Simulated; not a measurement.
All-electron atom: Po LXXX in [He] 2s2 2p1. All-electron calculation, scalar-relativistic Kohn-Sham, LDA (Slater exchange, Perdew-Wang correlation), spin-polarised, spherical densities, finite nucleus; open shells are filled with parallel spins first (spin-orbit coupling, left out, can overturn this in heavy ions); Fermi nuclear charge, rms radius 5.5628 fm. Program: a radial shooting solver on a logarithmic mesh with Libxc functionals.

Normalised radial functions P(r) = r R(r), r in bohr:

r	2s up	2p up	3s up
0.0005973	0.6523	0.0129	0.3496
0.0007413	0.7638	0.0183	0.4092
0.0009127	0.8859	0.0258	0.4744
0.001133	1.0289	0.0366	0.5506
0.001395	1.1820	0.0514	0.6320
0.001731	1.3558	0.0731	0.7242
0.002131	1.5346	0.1025	0.8185
0.002645	1.7264	0.1453	0.9189
0.003256	1.9079	0.2029	1.0128
0.004042	2.0789	0.2860	1.0993
0.004976	2.2072	0.3961	1.1607
0.006176	2.2747	0.5518	1.1860
0.007604	2.2430	0.7527	1.1543
0.009437	2.0686	1.0265	1.0400
0.01171	1.7063	1.3778	0.8190
0.01442	1.1458	1.7940	0.4880
0.0179	0.3302	2.3001	0.0192
0.02204	-0.6549	2.8328	-0.5271
0.02735	-1.7992	3.3776	-1.1218
0.03367	-2.8702	3.8117	-1.6011
0.04179	-3.7406	4.0591	-1.8288
0.05145	-4.1430	4.0015	-1.6175
0.06386	-3.9787	3.5800	-0.8488
0.07862	-3.2971	2.8672	0.3435
0.09758	-2.2766	1.9639	1.7231
0.1201	-1.3069	1.1443	2.7115
0.1491	-0.5733	0.5208	2.9662
0.1851	-0.1850	0.1782	2.4004
0.2278	-0.0436	0.0455	1.4708
0.2828	-0.0062	0.0072	0.6344
0.3482	-0.0006	0.0007	0.1940
0.4321	0.0000	0.0000	0.0355

2s up: eigenvalue -25535 eV, 1 radial node at r = 0.0193 bohr, <r> = 0.0632 bohr, 90 % of the charge inside 0.0979 bohr. 2p up: eigenvalue -23236 eV, 0 radial nodes, <r> = 0.0570 bohr, 90 % of the charge inside 0.0924 bohr. 3s up (empty): eigenvalue -10827.0 eV, 2 radial nodes at r = 0.0180, 0.0744 bohr, <r> = 0.149 bohr, 90 % of the charge inside 0.216 bohr.

The calculation behind this took 0.08 s of wall time on one thread (processor not recorded).
